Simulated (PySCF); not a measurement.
cyanoethylene (C₃H₃N), singlet, at a GFN2-xTB geometry; M06L/6-311G** (PySCF).

A correct input:

Here is a job for PySCF.
```python
from pyscf import gto, scf, dft

mol = gto.Mole()
mol.atom = '''
C 
C  1 1.327890
C  2 1.411048 1 122.506286
H  1 1.077713 2 121.572113 3 0.000000
H  1 1.076755 4 116.918439 2 -180.000000
H  2 1.082632 1 122.359242 5 -0.000001
N  3 1.146314 6 151.802785 2 180.000000
'''
mol.basis = '6-311g**'
mol.charge = 0
mol.spin = 0
mol.verbose = 4
mol.build()

mf = dft.RKS(mol)
mf.xc = 'm06l'
mf.kernel()
mf.analyze()
```

It converges to -170.85056 Eh.

Edit:
```diff
 mol.spin = 0
+mol.max_memory = 4
 mol.build()
```

Question: Predict the outcome of the edited job.

Answer: max_memory was typed in GB, but PySCF reads MB. The program accepts it and gives the same energy as the correct input, -170.85056 Eh, so here the slip does no harm.

Edit:
```diff
 mf = dft.RKS(mol)
-mf.xc = 'm06l'
+mf0 = mf
+mf = mf0.density_fit(auxbasis='def2-universal-jkfit')
+mf0.xc = 'm06l'
 mf.kernel()
```

Question: What happens when this is run?

Answer: xc was set on the first object after density_fit() had made a second one. The run ends without an error, but with the wrong result: -169.34835 Eh against -170.85056 Eh for the correct input (942.7 kcal/mol). Signs: functional in use LDA,VWN in place of m06l.

Edit:
```diff
 mol.basis = '6-311g**'
-mol.charge = 0
+mol.charge = 1
 mol.spin = 0
```

Question: What happens when this is run?

Answer: The charge was typed as 1. The program stops before any SCF cycle: `RuntimeError: Electron number 27 and spin 0 are not consistent`.

Edit:
```diff
 mol.charge = 0
-mol.spin = 0
+mol.spin = 2
 mol.build()
-mf = dft.RKS(mol)
+mf = dft.UKS(mol)
 mf.xc = 'm06l'
```

Question: Predict the outcome of the edited job.

Answer: The spin was typed as 2, another state of the same parity. The run ends without an error, but with the wrong result: -170.71149 Eh against -170.85056 Eh for the correct input (87.3 kcal/mol). Signs: electrons (alpha, beta) 15, 13 in place of 14, 14; <S^2> 2.02 in place of 0.00.
